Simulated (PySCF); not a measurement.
Field gradients at the hydrogen positions

In(THF)H3, C4H11InO.
Structure used (PBE0-D3(BJ)/def2-SVP), in Å, numbered top down from 1:
```xyz
17
C4H11InO angstrom
In     0.277    0.409   -2.537
O      0.521    0.751   -0.198
C      1.215   -0.252    0.539
C      0.128   -1.149    1.139
C     -1.151   -0.291    1.057
C     -0.645    1.060    0.559
H      1.815    0.243    1.323
H      1.900   -0.764   -0.151
H      0.014   -2.074    0.557
H      0.378   -1.435    2.171
H     -1.855   -0.721    0.331
H     -1.673   -0.203    2.020
H     -1.340    1.601   -0.097
H     -0.358    1.723    1.395
H      1.971    0.456   -2.917
H     -0.740    1.799   -2.782
H     -0.484   -1.154   -2.348
```

Level: PBE0/pcSseg-1 (def2-TZVP on In) (PySCF, non-relativistic but for the core potentials past Kr); Q(2H) = 0.00286 b; rigid geometry, the same for H and D, with no vibrational averaging.

**Question.** Rank these positions by the coupling χzz of a deuteron there, largest first.
A. H15 (hydrogen on indium)
B. H11 (hydrogen on carbon)
C. H14 (hydrogen on carbon)

**Answer.** B (193 kHz), C (184 kHz), A (61 kHz).

**Question.** What are Vzz, η and χzz (234.96 MHz × Q × Vzz) at all hydrogens?

**Answer.** 
```
atom  bonded to  bond length (Å)  Vzz (au)     η  χzz (kHz)
  H7         C3            1.104    0.2749  0.06        185
  H8         C3            1.098    0.2819  0.08        189
  H9         C4            1.099    0.2890  0.02        194
 H10         C4            1.099    0.2913  0.02        196
 H11         C5            1.099    0.2869  0.02        193
 H12         C5            1.099    0.2927  0.01        197
 H13         C6            1.098    0.2817  0.07        189
 H14         C6            1.105    0.2735  0.06        184
 H15        In1            1.737    0.0911  0.08         61
 H16        In1            1.739    0.0905  0.10         61
 H17        In1            1.749    0.0884  0.09         59
```

**Question.** Average by the element that carries the hydrogen.

**Answer.** on C: 191 kHz over 8 positions, mean bond length 1.100 Å; on In: 60 kHz over 3 positions, mean bond length 1.742 Å.

**Question.** A static deuteron (I = 1) shows a doublet split by (3/2)χ, (3/4)χ(1 + η) and (3/4)χ(1 − η) with the field along z, y and x of the gradient. What are these for H10?

**Answer.** With |χ| = 195.8 kHz and η = 0.018: 294, 149 and 144 kHz, to first order and without motion.

One conformer (not necessarily the lowest) at the PBE0-D3(BJ)/def2-SVP geometry, without solvent, vibrations or thermal averaging. Atoms past krypton carry effective core potentials; spin–orbit coupling is left out. The small basis limits the accuracy of the gradients.

The run behind these numbers computed NMR shieldings as well. Hardware: one thread, Arm Neoverse V1 (aarch64), no GPU (shared host). Cost: 33 s of wall time (with the writing of density and orbital grids), 1.3 GiB resident at most.
